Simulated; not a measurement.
Results of a calculation; reference values are marked as such.
Mean orbital radii <r> (bohr) of neutral lawrencium, [Rn] 5f14 7s2 7p1, at several levels of relativity; Dirac values are averaged over j with weights 2j + 1. Spin-unpolarised spherical Kohn-Sham, PBEsol, point nucleus unless stated (finite: rms radius 5.9465 fm), a radial shooting solver on a logarithmic mesh with Libxc functionals. A level marked "c x" has the speed of light scaled by that factor and shares open shells by 2j + 1; other Dirac levels either fill j = l - 1/2 first or share by 2j + 1.

| shell | non-rel. | Dirac, 2j+1 shares, finite nucleus | Dirac, c x 1.5 | Dirac, c x 3 | change of magnitude, last against first (%) |
|---|---|---|---|---|---|
| 4p | 0.3133 | 0.2886 | 0.3030 | 0.3108 | -0.80 |
| 4d | 0.3058 | 0.3015 | 0.3036 | 0.3052 | -0.19 |
| 4f | 0.2859 | 0.2903 | 0.2875 | 0.2862 | +0.13 |
| 5s | 0.6328 | 0.5360 | 0.5930 | 0.6232 | -1.51 |
| 5p | 0.6532 | 0.6053 | 0.6328 | 0.6482 | -0.76 |
| 5d | 0.7071 | 0.7036 | 0.7047 | 0.7064 | -0.09 |
| 6s | 1.436 | 1.176 | 1.331 | 1.411 | -1.75 |
| 6p | 1.611 | 1.490 | 1.561 | 1.599 | -0.75 |
| 5f | 0.9214 | 0.9961 | 0.9484 | 0.9275 | +0.67 |
| 6d (empty) | 2.491 | 2.889 | 2.630 | 2.522 | +1.23 |
| 7s | 3.999 | 3.337 | 3.753 | 3.943 | -1.40 |
| 7p | 5.059 | 5.111 | 5.057 | 5.057 | -0.05 |

Time and hardware: 4 timed runs behind this took 0.17 to 0.25 s of wall time each, on one thread (processor not recorded).
